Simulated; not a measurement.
Pr3+, configuration [Kr] 4d10 4f2 5s2 5p5 6p1 (not the ground configuration).

Calculated with a radial shooting solver on a logarithmic mesh with Libxc functionals: scalar-relativistic Kohn-Sham, r2SCAN, spin-polarised, spherical densities, finite nucleus; open shells are filled with parallel spins first (spin-orbit coupling, left out, can overturn this in heavy ions); meta-GGA in the generalised Kohn-Sham scheme; Fermi nuclear charge, rms radius 4.8919 fm.

Energy parts (eV):
| part | energy |
|---|---|
| total | -251308.61 |
| kinetic | 266908.02 |
| electron-nucleus | -607649.14 |
| Hartree | 95284.55 |
| exchange-correlation | -5852.04 |

Orbitals (lengths in bohr, moments of r in powers of bohr):
orbital	occ.	eigenvalue (eV)	<1/r>	<r^4>	<r>
1s up	1	-41917.57	64.68	1.648e-06	0.02410
1s down	1	-41917.44	64.68	1.648e-06	0.02410
2s up	1	-6794.608	14.94	0.0002700	0.1030
2s down	1	-6794.598	14.94	0.0002700	0.1030
2p up	3	-6080.268	14.11	0.0001985	0.09056
2p down	3	-6080.189	14.11	0.0001985	0.09056
3s up	1	-1503.628	5.446	0.01081	0.2719
3s down	1	-1502.849	5.448	0.01079	0.2718
3p up	3	-1276.104	5.145	0.01132	0.2702
3p down	3	-1275.296	5.147	0.01130	0.2701
3d up	5	-956.7999	4.872	0.009374	0.2476
3d down	5	-956.1357	4.875	0.009346	0.2474
4s up	1	-332.8441	2.266	0.2757	0.6217
4s down	1	-330.5805	2.265	0.2753	0.6216
4p up	3	-257.9261	2.091	0.3610	0.6578
4p down	3	-255.6281	2.091	0.3599	0.6575
4d up	5	-150.3503	1.829	0.5963	0.7230
4d down	5	-147.9378	1.831	0.5934	0.7221
4f up	2	-36.6585	1.309	3.468	0.9829
4f down	0	-34.0331	1.310	3.521	0.9836
5s up	1	-73.3341	0.9123	7.894	1.449
5s down	1	-70.8279	0.9016	8.306	1.465
5p up	3	-53.6287	0.7997	13.22	1.634
5p down	2	-51.4540	0.7882	13.76	1.652
6p up	1	-18.9767	0.3333	341.0	3.785

The highest occupied level is 6p up at -18.977 eV. The configuration is held as typed, so some empty levels lie below it. The density falls to 0.001 e/bohr^3 at r = 4.56 bohr. The spin density at the nucleus is 2.542 e/bohr^3 (1s -0.723, 2s 0.249, 3s -3.088, 4s 0.706, 5s 5.399).

The run behind this needed 0.19 s of wall time on one thread (processor not recorded).
